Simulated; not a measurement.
Here is a job for the program.
Input:
```yaml
crystal:
  periodic: [false, false, false]
  atoms:
    - {symbol: Ge, position_ang: [0.01682949, 0.00687689, 1.03311619]}
    - {symbol: Br, position_ang: [1.00009172, -1.51961211, -0.47860423]}
    - {symbol: Br, position_ang: [-1.01547868, 1.51332467, -0.46595914]}
basis:
  gaussian:
    orbitals: STO-3G
hamiltonian:
  xc: b3lyp
total_charge: 1
magnetization: {spin_polarized: true, initial_magnetization: 1}
```

Task: Estimate the number of basis functions that B3LYP/STO-3G run with an electronic-structure code returns for this input.

Result: 54

Task: Estimate the <S^2> that B3LYP/STO-3G returns for this input.

Result: 0.755

Task: Give the total energy at the level B3LYP/STO-3G.

Result: -7144.8007 Eh
